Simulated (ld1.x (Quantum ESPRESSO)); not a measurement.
Building the RRKJ potential for At (Z = 85) (LDA (PZ), scalar-relativistic).

At, norm-conserving RRKJ (Kleinman–Bylander form), made with ld1.x (Quantum ESPRESSO) 7.5 (LDA (PZ), scalar-relativistic). Core [Xe] 4f14, reference 5d10 6s2 6p5. Waves: 6s (bound): rc 1.35 bohr; 6p (bound): rc 1.95 bohr; 5d (bound): rc 1.40 bohr. Local part: the d channel. Core correction: a·sin(br)/r model core, default radius (core density twice the valence density).

All-electron outer shells of the reference configuration (LDA (PZ), scalar-relativistic, ld1.x):

```csv
shell,level (eV),outermost node (bohr),outermost maximum (bohr)
5s,-186.73,0.43,0.74
5p,-116.90,0.46,0.81
5d,-39.73,0.49,0.97
6s,-19.66,0.93,1.70
6p,-6.85,1.07,2.16
```

(1) Is a potential produced?

Answers

(1) No. ld1.x (Quantum ESPRESSO) 7.5 stopped with "compute_chi: n is too large": the Bessel-function wave could not be built (negative determinant in compute_phi), and the routine for χ then failed on it.

Cost: the run behind this lasted 0.15 s of wall time on one thread (processor not recorded).
